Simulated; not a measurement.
Start from `SC[SiH2]S` and change one atom or group to get `[SiH3][SiH2]CS`.

PBE0-D4/def2-TZVP geometries, multiplicity 1. Each molecule was computed in one conformer, which needn't be the lowest.

```json
{"property": "HOMO–LUMO gap (PBE0/def2-TZVPP) / eV", "`SC[SiH2]S`": "7.07"}
{"property": "HOMO energy (ωB97M-V/def2-TZVPP) / eV", "`SC[SiH2]S`": "-9.10"}
{"property": "HOMO energy (PBE0/def2-TZVPP) / eV", "`SC[SiH2]S`": "-6.90"}
{"property": "LUMO energy (PBE0/def2-TZVPP) / eV", "`SC[SiH2]S`": "0.17"}
{"property": "HOMO–LUMO gap (ωB97M-V/def2-TZVPP) / eV", "`SC[SiH2]S`": "10.97"}
{"property": "LUMO energy (B3LYP/def2-TZVPP) / eV", "`SC[SiH2]S`": "-0.09"}
```

(1) Give the same properties after the change, and the shifts. (Best estimate.)

Results:

(1) The calculation gave: 
```csv
property,`[SiH3][SiH2]CS`,shift
HOMO–LUMO gap (PBE0/def2-TZVPP) / eV,6.41,-0.66
HOMO energy (ωB97M-V/def2-TZVPP) / eV,-8.98,0.12
HOMO energy (PBE0/def2-TZVPP) / eV,-6.80,0.10
LUMO energy (PBE0/def2-TZVPP) / eV,-0.39,-0.56
HOMO–LUMO gap (ωB97M-V/def2-TZVPP) / eV,10.35,-0.62
LUMO energy (B3LYP/def2-TZVPP) / eV,-0.57,-0.48
```

With PBE0 the HOMO rises by 0.10 eV and the LUMO falls by 0.56 eV, so the gap narrows by about 0.66 eV. PBE moves the HOMO by 0.07 eV and ωB97M-V by 0.12 eV.

B3LYP here is the variant with VWN-RPA as its local correlation; programs differ in this.

Positive LUMOs are unbound, so they and the gaps depend on the basis.

Wall-clock times of runs on species here (10 to 12 atoms): PBE0-D4/def2-TZVPP single point (2 runs), 2 to 4.7 s each on 2 to 4 threads; PBE0-D4/def2-TZVP vibrational analysis, 3 min on 2 threads. They ran on Arm Neoverse V2 or Intel Xeon Platinum 8581C. The hosts were shared, so the times are rough. The program was a development build.
